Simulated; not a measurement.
The structure below was handed to an optimiser as a first guess. B5, start arrangement: planar ring.

```xyz
5

B      1.4613     0.0000     0.0000
B      0.4516     1.3898     0.0000
B     -1.1822     0.8589     0.0000
B     -1.1822    -0.8589     0.0000
B      0.4516    -1.3898     0.0000
```
Charge 0, spin multiplicity 2.

Describe the outcome of relaxing it with PBE0-D3(BJ)/def2-TZVP, unrestricted as run.

After 11 energy evaluations the energy has fallen by 3.29 eV and the atoms rearrange to a network that is planar, 7 bonds (2 B with 2 neighbours, 2 B with 3 neighbours, 1 B with 4 neighbours). Against the start: Newly counted as bonds: B2–B5 (2.78 → 1.82 Å), B3–B5 (2.78 → 1.82 Å). The end point (C2v): minimum.

Final geometry:
```xyz
5

B      1.6319     0.0144     0.0000
B      0.4737     1.0665     0.0000
B     -1.0057     0.5920     0.0000
B     -1.3358    -0.9376     0.0000
B      0.2359    -0.7354     0.0000
```

<S²> is 0.96 against 0.75 for a pure state. The multiplicity was held at 2; other spin states were not compared, and one may lie lower. Bonds are judged by distance (1.2 times the sum of covalent radii, 1.32 for bridging hydrogen, 1.5 where pieces are held stiffly; atoms across a flat four-ring of two O, N, S or halogen bridges, and doubly bridged s-block atoms, are not joined).

The first relaxation and Hessian took around 6 core-minutes (rough).
